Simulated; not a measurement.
A nucleus of charge 94.75 with 92 electrons, 92 electrons, occupied as [Rn] 5f6.

Method: scalar-relativistic Kohn-Sham, PBE, spin-unpolarised, spherical densities, finite nucleus; Fermi nuclear charge, rms radius 5.8948 fm; computed with a radial shooting solver on a logarithmic mesh with Libxc functionals.

Energy parts (eV):
| part | energy |
|---|---|
| total | -820673.58 |
| kinetic | 976005.96 |
| electron-nucleus | -2085274.52 |
| Hartree | 302120.57 |
| exchange-correlation | -13525.60 |

Orbitals (lengths in bohr, moments of r in powers of bohr; r(max) is where P^2 peaks):
orbital,occ.,eigenvalue (eV),<1/r>,<r>,r(max)
1s,2,-124612.0,129.3,0.01307,0.007702
2s,2,-23586.50,30.51,0.05482,0.04615
2p,6,-19407.08,25.08,0.05148,0.03975
3s,2,-6029.613,11.22,0.1415,0.1308
3p,6,-4877.027,9.703,0.1464,0.1343
3d,10,-3918.525,8.970,0.1333,0.1099
4s,2,-1579.906,4.908,0.3054,0.2909
4p,6,-1203.626,4.287,0.3301,0.3122
4d,10,-839.3981,3.872,0.3419,0.3150
4f,14,-459.1063,3.532,0.3354,0.2720
5s,2,-372.8054,2.236,0.6295,0.5997
5p,6,-254.6737,1.922,0.7098,0.6675
5d,10,-134.0916,1.603,0.8276,0.7502
6s,2,-73.5742,0.9555,1.382,1.268
6p,6,-45.3125,0.7581,1.700,1.520
5f,6,-25.7457,1.045,1.272,0.9569

The highest occupied level is 5f at -25.746 eV. The density falls to 0.001 e/bohr^3 at r = 3.54 bohr. Summed over all electrons, <r^2> = 52.15 bohr^2, which gives a Langevin (diamagnetic) susceptibility term of -41.3 x 10^-6 cm^3/mol. The electron density at the nucleus is 8.571e+06 e/bohr^3 (large components only).

The run behind this took 0.19 s of wall time on one thread (processor not recorded).
